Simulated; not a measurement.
Results at the PBE0-D4/def2-TZVP geometry: size of the dipole moment (ωB97M-V/def2-TZVPP) 1.96 D; size of the dipole moment (B3LYP/def2-TZVPP) 1.85 D; size of the dipole moment (PBE/def2-TZVPP) 1.73 D.

Each molecule was computed in one conformer, which needn't be the lowest.

**Question.** Which molecule gave them?
A. `O[Si](O)(F)[SiH2]`•
B. `C[B][SeH]`•
C. `O[SiH](F)[S]`•
D. `C[O][SnH][SH]`•

**Answer.** D. The others give `O[SiH](F)[S]`•: 1.14, 1.14, 1.18; `O[Si](O)(F)[SiH2]`•: 1.53, 1.49, 1.46; `C[B][SeH]`•: 1.50, 1.42, 1.45.

B3LYP here is the variant with VWN-RPA as its local correlation; programs differ in this.

Wall times of runs on species here: PBE0-D4/def2-TZVP vibrational analysis (3 runs), 92 s to 4.7 min each. They ran on 2 threads (processor not recorded). Development build of the program.
